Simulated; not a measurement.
`FB(Cl)CCl` + CH₃SH → `CSB(F)Cl` + `CCl` at 700 K and 1 bar (ligand exchange at a B–C bond).

Computed with an electronic-structure code on PBE0-D4/def2-TZVP structures; ΔE is electronic, products minus reactants. CCSD(T)/CBS adds triple-zeta CCSD(T) − MP2 to the extrapolated MP2 energy (def2 sets, frozen cores). This one scheme is used for every species. Each species was taken in one conformer, which may not be the lowest.

| species | CCSD(T)/CBS energy (Eh) | H − E (kJ/mol) | S (J/(mol·K)) |
| --- | --- | --- | --- |
| `FB(Cl)CCl` | -1083.50421 | 155.8 | 420.2 |
| CH₃SH | -438.22835 | 160.2 | 309.0 |
| `CSB(F)Cl` | -1022.12842 | 189.8 | 437.7 |
| `CCl` | -499.63220 | 131.4 | 278.6 |

H − E and S are ideal-gas, rigid-rotor, harmonic terms from PBE0-D4/def2-TZVP, for one conformer and one mirror image of each species. 1 Eh = 2625.50 kJ/mol, R = 8.31446 J/(mol·K).

By hand: ΔE, ΔH, ΔS and ΔG.

ΔE = (-1022.12842) + (-499.63220) − (-1083.50421) − (-438.22835) = -0.02806 Eh = -73.7 kJ/mol. Δ(H − E) = 189.8 + 131.4 − 155.8 − 160.2 = 5.2, so ΔH = -68.5 kJ/mol. ΔS = 437.7 + 278.6 − 420.2 − 309.0 = -12.9 J/(mol·K). ΔG = -68.5 − 700 × (-12.9)/1000 = -59.5 kJ/mol.

By hand: the equilibrium constant, and the temperature at which ΔG would vanish if ΔH and ΔS stayed fixed.

log₁₀ K = −ΔG/(RT ln 10) = 4.4. ΔG = 0 at ΔH/ΔS = 5310 K, far beyond where these terms or the molecules hold.

The number of gas molecules stays the same, so ΔS is small and ΔH decides. A doubt of 5 kJ/mol in ΔE shifts log₁₀ K by 0.4 here. Other conformers and mirror images would add mixing entropy, several J/(mol·K) or more a flexible species. Modes under 60 cm⁻¹, often nearly free rotors, make the harmonic entropy too high. These are equilibria of isolated gas molecules and say nothing of rates. Largest T1 diagnostic: 0.012 (customary marks: 0.02 for closed shells, 0.045 for open ones).

Wall times of runs on species here (5 to 8 atoms): PBE0-D4/def2-TZVP relaxation (4 runs), 2.7 to 90 s each; PBE0-D4/def2-TZVP vibrational analysis (4 runs), 7.5 s to 3.5 min each. They ran on 2 to 4 threads of Arm Neoverse V1 or Intel Xeon 6975P-C (where recorded). Some hosts were shared, so the times are rough. The program was a development build.
